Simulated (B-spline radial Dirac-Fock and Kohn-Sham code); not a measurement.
**Satellites and hypersatellites of the K lines of Np⁺**

System: the Np⁺ ion in the configuration [Rn] 5f4 6d1 7s1.

Method: multi-electron Dirac-Fock with separately optimised hole states, Breit and Lamb-shift corrections added in first order. Computed with a radial B-spline solver. Each two-hole energy is an average over J within one jj subconfiguration, not an observable level; in light atoms, where LS coupling holds, the j-resolved values are not observed lines, and for a K spectator the Kα1 hypersatellite is nearly forbidden. The model has no electron correlation.

Lines without a spectator: Kα2 (K-L2) 97063.4 eV, Kα1 (K-L3) 101054.4 eV, Kβ3 (K-M2) 113291.7 eV, Kβ1 (K-M3) 114221.9 eV. Shifts in eV with one spectator hole (a dash: not computed, or left out as unreliable):

```
spectator hole      Kα2      Kα1      Kβ3      Kβ1
        K (1s)  +1429.1  +1612.8  +1873.5  +1917.8
    L2 (2p1/2)   +203.1   +296.3        –   +507.9
    L3 (2p3/2)   +112.6   +138.9   +311.9        –
    M2 (3p1/2)        –    +51.2    +86.3   +103.6
    M3 (3p3/2)   +19.20        –    +59.3    +62.8
    M4 (3d3/2)    +5.43    +3.10        –        –
    M5 (3d5/2)    -1.02    +4.82        –        –
```
